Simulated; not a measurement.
A set of 12 reactions (isomerisation), with CCSD(T)/CBS values in kJ/mol:

| reaction | ΔE |
| --- | --- |
| `C1=NCOC1` → `N#CCCO` | -45.9 |
| `C[O][Ti]([OH])([O]C)[O]C` → `CC(C)[O][Ti]([OH])([OH])[OH]` | -127.9 |
| `C=C(C)C=O` → `C#CCOC` | 177.3 |
| `C1=CCC=CC1` → `C=C(C)C#CC` | 113.3 |
| `C1=NCOC1` → `CC(=N)C=O` | -16.8 |
| `CC(=N)[SiH3]` → `C=NC[SiH3]` | 35.0 |
| `C=C(C)C=O` → `CC1=COC1` | 121.6 |
| `[NH]=[V]([OH])([OH])[Cl]` → `[NH2][V](=[O])([OH])[Cl]` | -59.2 |
| `CC(=O)CC=O` → `C=C(O)CC=O` | 42.7 |
| `CC(=N)[SiH3]` → `CC1N[SiH2]1` | 20.7 |
| `CC(=O)CC=O` → `C/C=C(\O)C=O` | 43.7 |
| `BCC=O` → `BC1CO1` | 103.0 |

Isolated molecules relaxed with PBE0-D4/def2-TZVP; ΔE leaves out vibrations. CCSD(T)/CBS is the MP2 limit (def2-TZVPP, def2-QZVPP) plus CCSD(T) − MP2 in def2-TZVPP, frozen cores. DFT in def2-TZVPP. For Ti, V outer-core shells are correlated without core-valence functions, which leaves a few kJ/mol of doubt a bond. Scalar relativity is left out up to krypton. One conformer a species, not always the lowest.

Problem. Give the mean, mean absolute and largest difference (level minus CCSD(T)/CBS, kJ/mol) for: PBE-D4, r2SCAN-D4, PBE0-D4, ωB97X-V, B2PLYP, PBE, r2SCAN, PBE0, MP2/def2-TZVPP, CCSD(T)/def2-TZVPP, HF/def2-QZVPP, MP2/def2-QZVPP, HF/CBS(def2), CCSD/CBS(def2). (An estimate is asked.)

Solution. The program gave:
```tsv
level	mean	mean absolute	largest
PBE-D4	1.2	8.8	21.0
r2SCAN-D4	1.6	6.8	17.5
PBE0-D4	2.6	10.2	24.7
ωB97X-V	3.2	8.9	17.0
B2PLYP	0.3	7.4	18.0
PBE	0.5	9.4	19.5
r2SCAN	1.4	6.9	17.0
PBE0	2.0	9.8	22.8
MP2/def2-TZVPP	-3.0	4.0	-12.1
CCSD(T)/def2-TZVPP	0.8	2.8	-5.5
HF/def2-QZVPP	9.2	13.7	30.7
MP2/def2-QZVPP	-3.4	4.4	-11.2
HF/CBS(def2)	9.2	13.7	30.8
CCSD/CBS(def2)	0.7	1.7	3.7
```

The largest T1 diagnostic in the set is 0.033, for `[NH2][V](=[O])([OH])[Cl]` (customary mark 0.02).

CCSD(T)/CBS is a level of theory with its own doubt, and the functionals carry their triple-zeta basis error, so these figures describe this set and don't rank the functionals.

Wall times of runs on species here (8 to 18 atoms): PBE-D4/def2-TZVPP single point (20 runs), 1.5 to 13 s each on 2 to 5 threads, plus one NVIDIA H100 GPU for 2 of the runs; CCSD(T)/def2-TZVPP single point (20 runs), 28 s to 18 min each on 2 to 5 threads, plus one NVIDIA H100 GPU for 2 of the runs. They ran on various AMD EPYC, Arm Neoverse and Intel Xeon processors (where recorded). Some hosts and some GPUs were shared, so the times are rough. The program was a development build.
